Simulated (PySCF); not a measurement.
Work out the structure from these simulated measurements.

Formula: C4H5F3SSi.

* NMR, other nuclei: isotropic shieldings of nuclei other than C and H, by class: 248 (3 F), 393 (1 Si), 754 (1 S) ppm [GIAO PBE0/pcSseg-1]
* Dipole: 3.36 D [CAM-B3LYP/def2-SVPD]
* Polarisability: 97.1 au [CAM-B3LYP/def2-SVPD]
* Rotational structure: rotational constants A, B, C: 1.304, 0.790, 0.568 GHz [GFN2-xTB]
* 13C NMR: chemical shifts (computed TMS as zero) by class: 137.9 (1 C), 119.1 (1 C), 80.7 (1 C), 5.9 (1 C) ppm [GIAO PBE0/pcSseg-1]
* Triplet: lowest triplet excitation (Tamm–Dancoff): 4.88 eV [TDA CAM-B3LYP/def2-SVPD]
* 1H NMR: chemical shifts (computed TMS as zero) by class: 5.02 (1 H), 2.18 (3 H), 1.22 (1 H) ppm [GIAO PBE0/pcSseg-1]
* UV, strongest line: among the 8 lowest singlet transitions: S7 at 7.48 eV (166 nm, f = 0.215) [TDDFT CAM-B3LYP/def2-SVPD]
* UV, first state: lowest singlet excitation: 5.75 eV (215 nm, f = 0.003) [TDDFT CAM-B3LYP/def2-SVPD]

The electronic properties come from PySCF, for the isolated species, density fitting. Levels stand in brackets. One conformer (not necessarily the lowest) at the GFN2-xTB geometry, without solvent, vibrations or thermal averaging. NMR values are class means; diastereotopic atoms form classes of their own.

Task: Propose a structure and show how it fits.

Result: Numbering: `[CH3:1][C:2]#[C:3][Si@@H:4]([SH:5])[C:6]([F:7])([F:8])[F:9]`. Its formula, C4H5F3SSi, gives 2 degrees of unsaturation: 0 rings and 2 π bonds in the structure found. 4 carbons fall into 4 classes; from least to most shielded: CF3 carbon [C6] (137.9 ppm), alkyne carbon [C2] (119.1 ppm), alkyne carbon [C3] (80.7 ppm), propargylic carbon [C1] (5.9 ppm). Hydrogen classes from least to most shielded: 1 H on an SiH silicon, Si4 (5.02 ppm), 3 H on a propargylic carbon, C1 (2.18 ppm), 1 H on a sulfur bonded to Si and H, S5 (1.22 ppm). The other shieldings belong to: 248 ppm, fluorine of a CF3 group [F7/F8/F9]; 393 ppm, SiH silicon [Si4]; 754 ppm, sulfur bonded to Si and H [S5]. The optimised geometry has point group C1 and is an asymmetric top. Structure: `CC#C[Si@@H](S)C(F)(F)F`. Computed isomers that give other values at the same levels: `FC(F)=C(F)S[C@H]1C[SiH2]1` (13C chemical shifts (computed TMS as zero) by class: 168.2 (1 C), 145.9 (1 C), 17.5 (1 C), 10.9 (1 C) ppm); `FCC(=C=S)[SiH2]C(F)F` (13C chemical shifts (computed TMS as zero) by class: 236.4 (1 C), 126.0 (1 C), 82.0 (1 C), 57.8 (1 C) ppm); `C#C[Si@H](F)SCC(F)F` (13C chemical shifts (computed TMS as zero) by class: 120.0 (1 C), 104.9 (1 C), 86.6 (1 C), 37.3 (1 C) ppm). The assignments are read from this structure; whether some other isomer fits the data as well wasn't checked. The mirror image fits equally.

The values belong to the conformer `[CH3:1][C:2]#[C:3][Si@@H:4]([SH:5])[C:6]([F:7])([F:8])[F:9]`: C3–Si4–C6–F7 50°, H–S5–Si4–C3 91°.

Wall times with 14 atoms in the input: PBE0/pcSseg-1 NMR shielding (4 runs), 49 to 96 s each; TDDFT CAM-B3LYP/def2-SVPD, 2 min. They ran on one thread of various Arm Neoverse and Intel Xeon processors. Each time covers all that its run computed. The hosts were shared with other jobs, which can slow a run.
